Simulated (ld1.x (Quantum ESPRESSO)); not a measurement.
Building the ultrasoft potential for bromine (PBE, fully relativistic).

```json
{
 "Element": "Br",
 "Generator": "ld1.x (Quantum ESPRESSO) 7.5",
 "Type": "ultrasoft",
 "Functional": "PBE",
 "Relativity": "fully relativistic",
 "Frozen core": "[Ar] 3d10",
 "Valence charge": "7",
 "Reference configuration": "4s2 4p5",
 "Partial waves": "4s (bound): rcut 1.10, rcutus 1.50 bohr; 4s channel at 1.4 Ry: rcut 1.10, rcutus 1.50 bohr; 4p (bound): rcut 1.35, rcutus 1.55 bohr; 4p channel at 0.2 Ry: rcut 1.35, rcutus 1.55 bohr",
 "Local potential": "all-electron potential smoothed inside 1.15 bohr (lloc = -1)",
 "Core correction": "a·sin(br)/r model core inside 1.45 bohr",
 "Augmentation charge": "PSQ, inside the norm-conserving radii"
}
```

Open shells are filled in proportion to 2j + 1 (rel_dist='average').

All-electron outer shells of the reference configuration (PBE, scalar-relativistic, ld1.x):

```json
{"shell": "3p", "level (eV)": "-173.49", "outermost node (bohr)": "0.21", "outermost maximum (bohr)": "0.48"}
{"shell": "3d", "level (eV)": "-66.72", "outermost node (bohr)": "–", "outermost maximum (bohr)": "0.43"}
{"shell": "4s", "level (eV)": "-20.13", "outermost node (bohr)": "0.67", "outermost maximum (bohr)": "1.41"}
{"shell": "4p", "level (eV)": "-7.86", "outermost node (bohr)": "0.70", "outermost maximum (bohr)": "1.66"}
```

What the tests gave:

| Item | Value |
| --- | --- |
| Cutoffs needed | 15 Ry and 35 Ry (the cutoffs (Ry, on a coarse ladder) from which the occupation-weighted sum of valence levels, in a spherical-Bessel basis at the reference potential, stays within 10 and 1 mRy of its value at 400 Ry) |
| Ghost test | no extra level below or beside the all-electron valence levels (s, p1/2, p3/2, d, f tested) (spherical-Bessel basis up to 400 Ry, 20 bohr box) |
| Largest excitation error | -87 meV (all-electron minus pseudo) for 4s2 4p2, out of 7 test configurations |
| Lowest eigenvalue of the overlap operator | 0.37 (s channel) |
| Density cutoff estimated by the generator | 164 Ry |

Generation and tests took about 1.9 s on one core of a shared server CPU.
